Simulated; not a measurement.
Results of a calculation; reference values are marked as such.
S2+, configuration [Ne] 3s2 3p1.5 4f0.5 (fractional occupations, a model configuration).

Code: a radial shooting solver on a logarithmic mesh with Libxc functionals. Model: non-relativistic Kohn-Sham, PW91, spin-polarised, spherical densities, point nucleus; open shells are filled with parallel spins first.

Energy parts (Ry):
total: -792.78936
kinetic: 791.85866
electron-nucleus: -1856.71947
Hartree: 321.49134
exchange-correlation: -49.41989

Orbitals (lengths in bohr, moments of r in powers of bohr; r(max) is where P^2 peaks):
orbital  occ.  eigenvalue (Ry)   r(max)   <1/r>
1s up       1        -178.6537  0.06372   15.56
1s down     1        -178.6332  0.06371   15.56
2s up       1        -17.75794   0.3897   3.050
2s down     1        -17.73653   0.3898   3.050
2p up       3        -13.81467   0.3256   2.959
2p down     3        -13.78589   0.3259   2.959
3s up       1         -3.24452    1.359  0.8872
3s down     1         -3.07731    1.353  0.8885
3p up     1.5         -2.39490    1.467  0.7903
3p down     0         -2.23269    1.465  0.7856
3d up       0         -1.23984    1.720  0.5731
3d down     0         -1.10513    1.757  0.5574
4s up       0         -1.01474    3.513  0.3490
4p up       0         -0.80891    4.118  0.2979
4f up     0.5         -0.41792    5.740  0.1819

The highest occupied level is 4f up at -5.686 eV. The configuration is held as typed, so some empty levels lie below it. Spin moment in Bohr magnetons: 2. Virial ratio -V/T = 2.00118. The electron density at the nucleus is 2680 e/bohr^3.

The run behind this needed 0.16 s on one thread (processor not recorded).
